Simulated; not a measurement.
Two structures of CH5NOSi, closed shell, reached by relaxing down either side of one saddle point (PBE0-D4/def2-TZVP). Energies are electronic, without zero-point energy. Basis: def2-TZVPP and def2-QZVPP; cores frozen in the correlated methods. Extrapolation: Hartree–Fock as exp(−7.88 √X), correlation as X^−2.97. First:

| atom | x (Å) | y (Å) | z (Å) |
| --- | --- | --- | --- |
| H1 | -0.7858 | -2.2139 | -0.7409 |
| O2 | -0.1291 | -1.7453 | -0.2013 |
| C3 | -0.3909 | -0.4306 | -0.3300 |
| Si4 | 0.8062 | 0.6588 | 0.6673 |
| N5 | -1.3537 | -0.0563 | -1.0600 |
| H6 | 0.3994 | 2.0663 | 0.4306 |
| H7 | 0.7045 | 0.3284 | 2.1098 |
| H8 | 2.1964 | 0.4384 | 0.1990 |
| H9 | -1.4470 | 0.9543 | -1.0745 |

Second:

```xyz
9
angstrom
H -1.6896 -1.1704 -1.3840
O 0.2224 -1.8961 0.0666
C -0.1241 -0.7488 -0.1391
Si 0.8587 0.6706 0.7077
N -1.1703 -0.4300 -0.9372
H 0.3104 2.0108 0.3539
H 0.7680 0.4670 2.1724
H 2.2662 0.5737 0.2553
H -1.4416 0.5231 -1.0955
```

Problem. Which bonds change from the first to the second?

Solution. CH₅NOSi ([NH][C]([OH])[SiH3]) → CH₅NOSi ([NH2][C]([O])[SiH3]); bonds formed: H1–N5; bonds broken: H1–O2.

Problem. Give the saddle point's structure and its height above each. (To be estimated.)

Solution. Computed: 1.480 eV above the first and 1.873 eV above the second (CCSD(T) at an estimated basis limit (MP2 extrapolated from triple and quadruple zeta, plus CCSD(T) − MP2 in triple zeta)).
```tsv
atom	x (Å)	y (Å)	z (Å)
H1	-1.1165	-1.6099	-0.9667
O2	-0.0742	-1.7930	-0.1765
C3	-0.2436	-0.5198	-0.2237
Si4	0.8789	0.6819	0.7225
N5	-1.2667	-0.2969	-0.9965
H6	0.4426	2.0720	0.4421
H7	0.7536	0.3826	2.1677
H8	2.2699	0.4722	0.2597
H9	-1.6439	0.6109	-1.2286
```

The T1 diagnostic stays at or below 0.020.

Labels in which every atom is bracketed show which atoms are joined, not bond orders.

For scale, one of the runs: CCSD(T)/def2-TZVPP, 205 basis functions, launched by `dft run in.yaml --threads 4 --pin off --events-out ev --progress --plain --max-ram 9574MiB`. Hardware: 4 CPU threads of an Intel Xeon Platinum 8175M, shared host. Wall time 29 s; peak host memory 2.7 GiB.
